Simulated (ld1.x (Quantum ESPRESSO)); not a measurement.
Scattering properties, PAW potential for Es (Z = 99)

| Quantity | Value |
| --- | --- |
| Element | einsteinium (Es) |
| Generator | ld1.x (Quantum ESPRESSO) 7.5 |
| Type | PAW |
| Functional | PBE |
| Relativity | scalar-relativistic |
| Frozen core | [Xe] 4f14 5d10 |
| Valence charge | 21 |
| Reference configuration | 5f11 6s2 6p6 6d0 7s2 7p0 |
| Partial waves | 6s (bound): rcut 1.65, rcutus 2.05 bohr; 7s (bound): rcut 1.65, rcutus 2.05 bohr; 6p (bound): rcut 2.15, rcutus 2.35 bohr; 7p (bound, empty): rcut 2.15, rcutus 2.35 bohr; 6d (bound, empty): rcut 4.30, rcutus 4.80 bohr; 6d channel at 1.55 Ry: rcut 4.30, rcutus 4.80 bohr; 5f (bound): rcut 1.05, rcutus 1.10 bohr; 5f channel at 0.05 Ry: rcut 1.05, rcutus 1.10 bohr |
| Local potential | all-electron potential smoothed inside 1.40 bohr (lloc = -1) |
| Core correction | Bessel-smoothed model core inside 1.05 bohr |
| Augmentation charge | PSQ, inside the norm-conserving radii |

The phase is arctan(r·u′/u) with u = r·R(r), unwrapped; energies in Ry, scanned from -6 to 5 Ry. A pole is an energy at which the radial function vanishes at the test radius. The pseudo phase is shifted by a multiple of π to meet the all-electron one at the reference energy, and phase errors are pseudo minus all-electron; the curves can meet again beyond the range given. Levels narrower than the energy grid can be missing from the lists of poles.

Problem. For each channel, where are the poles, and over which energies does the pseudopotential scatter like the atom?

Solution.

| channel | radius (bohr) | reference energy (Ry) | poles, all-electron | poles, pseudo | unbroken range about the reference energy with phases within 0.05 rad | phase error 1 Ry above the reference energy (rad) |
| --- | --- | --- | --- | --- | --- | --- |
| s | 5.20 | -0.29 | -0.11, 1.79, 4.79 | -0.11, 1.79, 4.81 | below 3.1 | +0.001 |
| p | 5.20 | -0.06 | 0.47, 2.65 | 0.47, 1.43, 3.02 | below 1.0 | -0.034 |
| d | 5.20 | -0.05 | 0.08, 1.48, 3.96 | 0.08, 1.48, 1.83, 4.51 | below 0.4 | -0.029 |
| f | 5.20 | -0.33 | 1.20, 3.11 | 1.20, 3.11 | below 4.3 | -0.000 |

Note: ghost state, extra bound levels that the all-electron valence spectrum of the same l lacks: s at -131.0 eV (p not tested). A true bound ghost makes a file unfit for plane-wave use. Its overlap operator is not positive definite in a basis up to 400 Ry (lowest eigenvalue p -0.05), so the file is unfit for use: the generalised eigenproblem breaks down once the basis is large enough, and its test numbers describe a broken file.

Phases in the s channel:

| E (Ry) | all-electron | pseudo |
| --- | --- | --- |
| -6.00 | 1.491 | 1.491 |
| -5.48 | 1.487 | 1.487 |
| -4.96 | 1.482 | 1.482 |
| -4.44 | 1.477 | 1.477 |
| -3.92 | 1.470 | 1.470 |
| -3.40 | 1.462 | 1.462 |
| -2.88 | 1.452 | 1.452 |
| -2.36 | 1.438 | 1.438 |
| -1.84 | 1.416 | 1.416 |
| -1.32 | 1.379 | 1.379 |
| -0.80 | 1.282 | 1.282 |
| -0.28 | -1.164 | -1.164 |
| 0.24 | -1.799 | -1.799 |
| 0.76 | -3.511 | -3.510 |
| 1.28 | -4.586 | -4.586 |
| 1.80 | -4.715 | -4.714 |
| 2.32 | -4.802 | -4.802 |
| 2.84 | -5.008 | -5.004 |
| 3.36 | -7.396 | -7.382 |
| 3.88 | -7.747 | -7.745 |
| 4.40 | -7.821 | -7.819 |
| 4.92 | -7.864 | -7.862 |

Time and hardware: the run behind this took 3 s on one thread (processor not recorded).
